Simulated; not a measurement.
Values are calculated unless marked as measured or tabulated.
Species: Rn33+. Configuration: [Kr] 4d10 4f7. Code: a radial shooting solver on a logarithmic mesh with Libxc functionals. Model: scalar-relativistic Kohn-Sham, PBEsol, spin-polarised, spherical densities, finite nucleus; open shells are filled with parallel spins first (spin-orbit coupling, left out, can overturn this in heavy ions); Fermi nuclear charge, rms radius 5.6915 fm.

Radial electron density D(r) = 4 pi r^2 rho(r):

r (bohr),D(r) (e/bohr),spin D(r)
0.0006575,8.580,-0.000176
0.0007413,10.21,-0.000209
0.0008358,12.11,-0.000248
0.0009499,14.51,-0.000296
0.001071,17.14,-0.000348
0.001208,20.18,-0.000408
0.001362,23.70,-0.000477
0.001535,27.72,-0.000556
0.001731,32.30,-0.000644
0.001952,37.48,-0.000743
0.002218,43.67,-0.000860
0.002501,50.11,-0.000979
0.00282,57.14,-0.00111
0.003179,64.69,-0.00124
0.003585,72.66,-0.00139
0.004042,80.89,-0.00153
0.004557,89.16,-0.00167
0.005179,97.70,-0.00183
0.005839,105.1,-0.00197
0.006584,111.6,-0.00210
0.007423,116.7,-0.00225
0.00837,120.1,-0.00242
0.009437,121.6,-0.00264
0.01064,121.2,-0.00294
0.01209,118.8,-0.00343
0.01363,115.3,-0.00412
0.01537,111.4,-0.00509
0.01733,108.4,-0.00643
0.01954,107.4,-0.00815
0.02204,109.6,-0.0102
0.02484,115.6,-0.0125
0.02824,126.0,-0.0146
0.03184,138.3,-0.0158
0.0359,150.8,-0.0151
0.04047,160.7,-0.0109
0.04563,165.2,-0.000620
0.05145,163.1,0.0206
0.05801,154.9,0.0613
0.06593,142.9,0.145
0.07434,133.5,0.292
0.08382,130.3,0.556
0.0945,134.8,1.02
0.1066,144.5,1.78
0.1201,153.0,2.98
0.1355,153.4,4.75
0.154,140.6,7.37
0.1736,119.3,10.5
0.1957,97.14,14.0
0.2207,83.03,17.6
0.2488,80.72,20.6
0.2805,86.47,22.3
0.3163,91.62,22.2
0.3595,87.84,20.0
0.4053,73.58,16.4
0.457,53.05,12.1
0.5152,32.60,7.85
0.5809,16.91,4.46
0.655,7.330,2.17
0.7385,2.620,0.891
0.8394,0.6946,0.278
0.9464,0.1577,0.0738
1.067,0.02775,0.0152
1.203,0.003683,0.00232

D(r) has 4 maxima, at r = 0.00974, 0.0467, 0.128, 0.324 bohr, and minima at 0.0192, 0.0831, 0.239 bohr, inside which lie 1.86, 11.01, 29.96 electrons.

Cost: the calculation behind this took 7.1 s of wall time on one thread (processor not recorded).
